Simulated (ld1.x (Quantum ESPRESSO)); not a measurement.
**Scattering properties, TM potential for Cm (Z = 96)**

```
Element                 : Cm
Generator               : ld1.x (Quantum ESPRESSO) 7.5
Type                    : norm-conserving Troullier–Martins (Kleinman–Bylander form)
Functional              : PBE
Relativity              : scalar-relativistic
Frozen core             : [Xe] 4f14 5d10
Valence charge          : 18
Reference configuration : 5f7 6s2 6p6 6d1.5 7s1.5 7p0
Partial waves           : 6p (bound): rc 2.95 bohr; 6d (bound): rc 4.10 bohr; 5f (bound): rc 0.90 bohr; 6s (bound): rc 1.30 bohr
Local potential         : the s channel
Core correction         : none
```

Occupied shells without a wave of their own: 7s. They enter only through the test configuration that unscreens the potential.

The phase is arctan(r·u′/u) with u = r·R(r), unwrapped; energies in Ry, scanned from -6 to 5 Ry. A pole is an energy at which the radial function vanishes at the test radius. The pseudo phase is shifted by a multiple of π to meet the all-electron one at the reference energy, and phase errors are pseudo minus all-electron; the curves can meet again beyond the range given. Levels narrower than the energy grid can be missing from the lists of poles.

| channel | radius (bohr) | reference energy (Ry) | poles, all-electron | poles, pseudo | unbroken range about the reference energy with phases within 0.05 rad | phase error 1 Ry above the reference energy (rad) |
| --- | --- | --- | --- | --- | --- | --- |
| s | 4.45 | -4.09 | -4.09, 0.10, 3.03 | -4.09, 0.09, 2.94 | below -0.5 | +0.000 |
| p | 4.45 | -1.88 | -1.87, 0.89, 4.17 | -1.87, 0.82, 3.77 | below -0.1 | -0.001 |
| d | 4.45 | -0.13 | 0.05, 2.22 | 0.05, 2.28 | below 0.8 | +0.064 |
| f | 4.45 | -0.47 | -0.47, 1.59, 4.30 | -0.47, 1.60, 4.37 | below 2.6 | +0.003 |

Phases in the f channel:

| E (Ry) | all-electron | pseudo |
| --- | --- | --- |
| -6.00 | 1.481 | 1.481 |
| -5.48 | 1.477 | 1.477 |
| -4.96 | 1.473 | 1.473 |
| -4.44 | 1.467 | 1.467 |
| -3.92 | 1.461 | 1.461 |
| -3.40 | 1.454 | 1.454 |
| -2.88 | 1.444 | 1.444 |
| -2.36 | 1.433 | 1.433 |
| -1.84 | 1.417 | 1.417 |
| -1.32 | 1.394 | 1.394 |
| -0.80 | 1.356 | 1.356 |
| -0.28 | -1.836 | -1.836 |
| 0.24 | -2.036 | -2.036 |
| 0.76 | -3.676 | -3.668 |
| 1.28 | -4.597 | -4.595 |
| 1.80 | -4.769 | -4.766 |
| 2.32 | -4.955 | -4.943 |
| 2.84 | -6.740 | -6.537 |
| 3.36 | -7.685 | -7.670 |
| 3.88 | -7.804 | -7.797 |
| 4.40 | -7.865 | -7.857 |
| 4.92 | -7.920 | -7.909 |

The calculation behind this took 3.7 s (wall time) on one thread (processor not recorded).
